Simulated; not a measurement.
Results of a calculation; reference values are marked as such.
All-electron atom: the protactinium ion Pa+ in [Rn] 5f2 7s1 6d1 (not the ground configuration). Level of theory: scalar-relativistic Kohn-Sham, LDA (Slater exchange, Perdew-Wang correlation), spin-polarised, spherical densities, finite nucleus; open shells are filled with parallel spins first (spin-orbit coupling, left out, can overturn this in heavy ions); Fermi nuclear charge, rms radius 5.6995 fm (a radial shooting solver on a logarithmic mesh with Libxc functionals).

Unscreened Slater integrals over Kohn-Sham orbitals (eV). They are taken over the spin-up orbitals.

\begin{tabular}{lr}
integral & value \\ \hline
F0(6d,6d) & 8.2398 \\
F2(6d,6d) & 4.3342 \\
F4(6d,6d) & 2.8680 \\
F0(6d,5f) & 10.016 \\
F2(6d,5f) & 3.5617 \\
F4(6d,5f) & 1.9805 \\
G1(6d,5f) & 2.5933 \\
G3(6d,5f) & 1.8116 \\
G5(6d,5f) & 1.3289 \\
F0(6d,7s) & 7.1380 \\
G2(6d,7s) & 2.8250 \\
F0(6d,6p) & 9.7803 \\
F2(6d,6p) & 4.4427 \\
G1(6d,6p) & 4.6472 \\
G3(6d,6p) & 2.9065 \\
F0(5f,5f) & 15.912 \\
F2(5f,5f) & 7.6745 \\
F4(5f,5f) & 4.9211 \\
F6(5f,5f) & 3.5795 \\
F0(5f,7s) & 8.0613 \\
G3(5f,7s) & 0.72510 \\
F0(5f,6p) & 14.096 \\
F2(5f,6p) & 6.6084 \\
G2(5f,6p) & 4.9807 \\
G4(5f,6p) & 3.5643 \\
F0(7s,7s) & 6.5224 \\
F0(7s,6p) & 7.9116 \\
G1(7s,6p) & 0.83595 \\
F0(6p,6p) & 13.171 \\
F2(6p,6p) & 7.1845 \\
\end{tabular}

Derived for the open shells (J is the average intra-shell exchange parameter used in DFT+U). 5f: F4/F2 = 0.641, F6/F2 = 0.466, J = (286 F2 + 195 F4 + 250 F6)/6435 = 0.6293 eV. 6d: Racah B = F2/49 - 5 F4/441 = 0.05594 eV, C = 35 F4/441 = 0.2276 eV, C/B = 4.07, F4/F2 = 0.662, J = (F2 + F4)/14 = 0.5144 eV.

Cost: the run behind this needed 0.45 s of wall time on one thread of Arm Neoverse N1. The host was shared with other jobs, which can slow a run.
